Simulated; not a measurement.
A set of 12 reactions (redistribution), with CCSD(T)/CBS values in kJ/mol:

```json
{"reaction": "`[F][SbH][AlH2]` + `OC1([SiH3])CC1` → `[F][SbH][SiH3]` + `O[C]1([AlH2])CC1`", "ΔE": "22.2"}
{"reaction": "`Cl[SiH](Cl)[GeH3]` + `CO[Si](Cl)(Cl)[SeH]` → `CO[SiH](Cl)[GeH3]` + `Cl[Si](Cl)(Cl)[SeH]`", "ΔE": "22.2"}
{"reaction": "`[SiH3][SiH2][GeH2][SiH2][GeH3]` + `B[NH][AlH2]` → `[BH2][GeH2][SiH2][SiH3]` + `[AlH2][NH][SiH2][GeH3]`", "ΔE": "114.1"}
{"reaction": "`[Br][GeH2][Br]` + `NB(N)Br` → `[Br][GeH]([Br])[Br]` + `NBN`", "ΔE": "2.5"}
{"reaction": "`[F][Al]([Br])[Br]` + `O[SiH](F)[SiH3]` → `[F][AlH][Br]` + `O[SiH](F)[SiH2]Br`", "ΔE": "59.9"}
{"reaction": "`N[SiH]([SiH3])BF` + `O[SiH2]SS` → `O[SiH2]SBF` + `N[SiH]([SiH3])S`", "ΔE": "-214.2"}
{"reaction": "`[SiH3][SiH2][GeH2][SiH2][GeH3]` + `CS[SiH2][GeH3]` → `CS[SiH2][SiH3]` + `[GeH3][SiH2][GeH2][SiH2][GeH3]`", "ΔE": "0.0"}
{"reaction": "`[OH][SnH]([OH])[Br]` + `CO[SiH](N)Cl` → `C[O][SnH]([OH])[OH]` + `N[SiH](Cl)Br`", "ΔE": "95.9"}
{"reaction": "`CBNBN` + `[CH3][SnH2][GaH2]` → `C[BH][SnH2][GaH2]` + `CNBN`", "ΔE": "189.2"}
{"reaction": "`[OH][AlH][SiH2][SeH]` + `SC#C[TeH]` → `[OH][AlH][C]#CS` + `[SeH][SiH2][TeH]`", "ΔE": "-145.7"}
{"reaction": "`[SiH3][SiH2][GeH2][SiH2][GeH3]` + `Cl[SiH2][GeH3]` → `[SiH3][SiH2]Cl` + `[GeH3][SiH2][GeH2][SiH2][GeH3]`", "ΔE": "-0.8"}
{"reaction": "`C[O][SnH]([CH3])[OH]` + `[CH3][Al]([OH])[AlH2]` → `[CH3][SnH]([OH])[AlH2]` + `C[O][Al]([CH3])[OH]`", "ΔE": "-144.8"}
```

Gas-phase electronic energies from the program, PBE0-D4/def2-TZVP geometries. CCSD(T)/CBS is the MP2 limit (def2-TZVPP, def2-QZVPP) plus CCSD(T) − MP2 in def2-TZVPP, frozen cores. DFT in def2-TZVPP. B3LYP here is the variant with VWN-RPA as its local correlation; programs differ in this. Elements past krypton have def2 core potentials. For Br, Ga, Ge, Sb, Se, Sn, Te outer-core shells are correlated without core-valence functions, which leaves a few kJ/mol of doubt a bond. Scalar relativity is left out up to krypton. One conformer a species, not always the lowest.

Q: Give the mean, mean absolute and largest difference (level minus CCSD(T)/CBS, kJ/mol) for: PBE-D4, r2SCAN-D4, PBE0-D4, ωB97X-V, B2PLYP, PBE, PBE0, B3LYP, HF/def2-TZVPP, MP2/def2-TZVPP, CCSD(T)/def2-TZVPP, MP2/def2-QZVPP, SCS-MP2/def2-QZVPP, MP2/CBS(def2). (An estimate is asked.)

A: the program gave:
```tsv
level	mean	mean absolute	largest
PBE-D4	1.6	7.2	18.1
r2SCAN-D4	-0.3	2.1	-5.6
PBE0-D4	1.3	3.8	10.5
ωB97X-V	0.9	2.1	6.3
B2PLYP	-0.4	1.8	-6.9
PBE	1.4	6.5	17.9
PBE0	1.1	3.3	10.2
B3LYP	0.0	3.6	8.8
HF/def2-TZVPP	-0.4	6.6	21.6
MP2/def2-TZVPP	-1.7	3.7	-15.0
CCSD(T)/def2-TZVPP	0.8	1.5	6.1
MP2/def2-QZVPP	-2.1	3.4	-13.2
SCS-MP2/def2-QZVPP	-1.5	2.2	-6.3
MP2/CBS(def2)	-2.5	3.5	-12.2
```

The largest T1 diagnostic in the set is 0.014, for `[F][SbH][SiH3]` (customary mark 0.02).

CCSD(T)/CBS is a level of theory with its own doubt, and the functionals carry their triple-zeta basis error, so these figures describe this set and don't rank the functionals.

Wall-clock times of runs on species here (4 to 17 atoms): PBE-D4/def2-TZVPP single point (45 runs), 0.55 to 39 s each on 2 to 4 threads, plus one NVIDIA H100 GPU for 5 of the runs; r2SCAN-D4/def2-TZVPP single point (45 runs), 1.1 to 29 s each on 2 to 4 threads, plus one NVIDIA H100 GPU for 5 of the runs; wB97X-V/def2-TZVPP single point (45 runs), 1.5 to 38 s each on 2 to 4 threads, plus one NVIDIA H100 GPU for 5 of the runs; PBE0-D4/def2-TZVP relaxation (45 runs), 4.5 s to 7.6 min each on 2 to 4 threads, plus one NVIDIA H100 GPU for 7 of the runs; CCSD(T)/def2-QZVPP single point, 29 s on one NVIDIA H100 GPU, with 2 threads; PBE0-D4/def2-TZVP vibrational analysis (33 runs), 14 s to 5 min each on 2 to 4 threads, plus one NVIDIA H100 GPU for 2 of the runs. They ran on various AMD EPYC, Arm Neoverse and Intel Xeon processors (where recorded). Some hosts and some GPUs were shared, so the times are rough. The program was a development build.
